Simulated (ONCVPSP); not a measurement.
**Configuration tests for lead (Pb) (ONCV)**

```json
{
  "Element": "lead (Pb)",
  "Generator": "ONCVPSP 4.0.1",
  "Type": "optimised norm-conserving Vanderbilt (ONCV)",
  "Functional": "LDA (Perdew-Zunger)",
  "Relativity": "scalar-relativistic",
  "Frozen core": "[Kr] 4d10 4f14 5s2",
  "Valence charge": "20",
  "Reference configuration": "5p6 5d10 6s1.5 6p2.5",
  "Partial waves": "6s: rc 2.05 bohr, ncon 4, nbas 7, qcut 3.1 1/bohr, 1 projector; 5p+6p: rc 1.50 bohr, ncon 4, nbas 8, qcut 8.8 1/bohr, 2 projectors; 5d: rc 1.50 bohr, ncon 3, nbas 8, qcut 11.9 1/bohr, local",
  "Local potential": "the d channel",
  "Core correction": "none"
}
```

Energies are relative to the spin-unpolarised reference configuration 5p6 5d10 6s1.5 6p2.5; without spin polarisation the order of configurations can differ from experiment. Not all tests gave a result: 1 of 4 tests not solved or not reliable.

| valence configuration | charge | ΔE all-electron (eV) | error AE − PS (meV) |
| --- | --- | --- | --- |
| 5p6 5d10 6s2 6p2 | 0 | -4.359 | -1.1 |
| 5p6 5d10 6s2 6p1 | +1 | 2.473 | -6.0 |
| 5p6 5d10 6s2 6p0 | +2 | 16.236 | -15 |

Levels in the configuration 5p6 5d10 6s2 6p2:

| level | all-electron (eV) | pseudo (eV) |
| --- | --- | --- |
| 5p | -85.957 | -86.019 |
| 5d | -21.287 | -21.307 |
| 6s | -12.324 | -12.318 |
| 6p | -3.710 | -3.712 |

Note: ghosts flagged at negative energy: s at -96.2 eV; no localised positive-energy state flagged. A true bound ghost makes a file unfit for plane-wave use.

Cost: the ONCVPSP run behind this took 2.3 s of wall time on one thread (processor not recorded).
